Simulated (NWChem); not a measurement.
GaH₅O₂; SMILES of its parts O.[OH][GaH2]

```xyz
8

Ga     0.2742     0.5041    -0.0001
H      0.7511     1.0466    -1.4008
H      0.8250     0.8213     1.4424
O     -1.5078    -0.1068     0.0678
H     -2.0280     0.1126    -0.7261
O      0.4763    -1.6513    -0.0775
H     -0.5325    -1.5323    -0.0289
H      0.7347    -2.0104     0.7939
```
Atoms are numbered in this order, from 1.

Coordinates come from a PBE-D3(BJ)/def2-SVP optimisation.

**Question.** List the 4 lowest vertical singlet excitations from PBE/6-31G* (spherical d), TDA (NWChem).

**Answer.** 
| state | energy (eV) | oscillator strength | leading excitation (squared amplitude) |
|---|---|---|---|
| S1 | 5.74 | 0.003 | HOMO → LUMO (0.95) |
| S2 | 6.22 | 0.015 | HOMO → LUMO+1 (0.88) |
| S3 | 6.56 | 0.032 | HOMO−1 → LUMO (0.75) |
| S4 | 6.79 | 0.014 | HOMO−2 → LUMO (0.97) |
